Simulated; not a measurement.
Total energies of Hf(C6H5F)2 (C12H10F2Hf) from the program at PBE-D4/def2-SVP, gas phase (1 Eh = 27.2114 eV = 2625.5 kJ/mol). The reference geometry is relaxed at r2SCAN-D4/def2-SVP.

```tsv
state	geometry	energy (Eh)
charge 0 singlet	reference	-709.77426
charge 1 doublet	reference	-709.55528
charge 1 doublet	relaxed at r2SCAN-D4/def2-SVP	-709.56238
charge 0 triplet	relaxed at r2SCAN-D4/def2-SVP	-709.75022
free Hf atom (triplet)	–	-47.86708
free C atom (triplet)	–	-37.75124
free F atom (doublet)	–	-99.53976
free H atom (doublet)	–	-0.49863
```

In the def2 sets Hf takes a core potential; there is no spin–orbit coupling.

Q: Work out the vertical ionisation energy to the doublet.

A: E(charge 1 doublet) − E(charge 0 singlet) = -709.55528 − (-709.77426) = 0.21898 Eh = 5.96 eV. For comparison, −ε of the highest occupied level is 3.66 eV at this level, 2.30 eV less.

Q: How much does the charge 1 doublet relax, and what is the adiabatic ionisation energy?

A: Relaxation: -709.55528 − (-709.56238) = 0.00710 Eh = 0.19 eV. Adiabatic ionisation energy: 0.21188 Eh = 5.77 eV, without zero-point energy. 

Q: Which of the charge 0 states is lowest, and how far above it are the others?

A: The singlet. triplet: -709.75022 − (-709.77426) = 0.02404 Eh = 63.1 kJ/mol. A quintet, which d4 allows, wasn't run and may lie lower.

Q: What is the binding energy per atom against free atoms?

A: Atoms: 1 × (-47.86708) + 12 × (-37.75124) + 2 × (-99.53976) + 10 × (-0.49863) = -704.94778 Eh. Binding: -704.94778 − (-709.77426) = 4.82648 Eh = 131.34 eV, or 5.25 eV for each of 25 atoms (no zero-point energy, no counterpoise term).

Time and hardware: 4 timed runs behind this (PBE-D4/def2-SVP single point; inputs of 25 atoms) took 7 to 40 s of wall time each, on 4 threads of Arm Neoverse V2. Launch command: `dft run in.yaml --threads 4 --pin off --events-out ev --progress --plain --max-ram 6963MiB`. The hosts were shared, and the program was a development build.
